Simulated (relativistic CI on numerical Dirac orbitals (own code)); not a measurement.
Calculated at this level of theory: Dirac-Coulomb-Breit CI, KLI orbitals optimised for each configuration, model QED (radiative potential, 1s self-energy scaled to tabulated hydrogen-like ionisation energies), unscaled Slater integrals (own radial code, finite nucleus).

The strongest absorption lines from the ground level of an ion, among the configurations computed and to levels below about 805 eV (vacuum wavelength in nm, gf): 2.6888 (0.27), 2.7224 (5.4), 2.7584 (0.38), 2.8507 (2.6), 3.0446 (1.2), 3.1449 (0.4), 3.1667 (0.25), 3.2048 (0.6).

Which ion is it?
A. No64+
B. Cn74+
C. No62+
D. Bh69+

A. No64+ has 38 electrons and the ground level 4s2.4p6.4d2 3F_2; the strongest line goes to 4s2.4p6.4d.4f 3G°_3. The pattern of lines fixes the number of electrons, and along that sequence the line energies rise steadily with the charge (about as its square where n changes within one kind of shell, about linearly where n is kept but much faster in heavy ions where fine structure, which grows about as Z⁴, sets the gap, and irregularly where shells cross), which fixes Z. Configurations outside the model, such as inner-shell arrays, can give stronger lines. At this charge energies of transitions that change n are usually good to better than 1 %, and those within a shell (Δn = 0) to a few per cent.

LS names give the leading component of a level, which can be under half, so a name can repeat, a term be missing and a line seem to break the LS rules.

The calculation behind this took 0.96 s of wall time on one thread of Intel Xeon 6975P-C (Granite Rapids). The host was shared with other jobs.
